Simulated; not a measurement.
Spin polarisation of the 5f2 shell in Pa. Start: [Rn] 5f(up 1, down 1) 6d(up 0.5, down 0.5) 7s2; electrons of 5f are moved from spin down to spin up, other shells keep equal spins. Calculated with a radial shooting solver on a logarithmic mesh with Libxc functionals: scalar-relativistic Kohn-Sham, LDA (Slater exchange, Perdew-Wang correlation), spin-polarised, spherical densities, finite nucleus; Fermi nuclear charge, rms radius of each element as measured or else 0.836 A^(1/3) + 0.57 fm.

moment (Bohr magnetons)  E - E(0) (eV)  e(5f up) (eV)  e(5f down) (eV)  6d down minus up (eV)  7s down minus up (eV)  6p down minus up (eV)
0                                0.000         -2.511           -2.511                  0.000                  0.000                  0.000
0.5                             -0.029         -2.621           -2.393                  0.084                  0.042                  0.205
1                               -0.114         -2.722           -2.266                  0.167                  0.085                  0.409
1.5                             -0.257         -2.815           -2.131                  0.251                  0.127                  0.614
2                               -0.457         -2.898           -1.986                  0.335                  0.170                  0.819

At moment 2 the spin-polarisation energy is -0.457 eV and the 5f exchange splitting 0.912 eV, that is 0.456 eV per Bohr magneton; E = -I m^2/4 would give I = 0.457 eV.

Timing: 5 timed runs behind this took 0.42 to 0.43 s of wall time each (median 0.43 s), on one thread (processor not recorded).
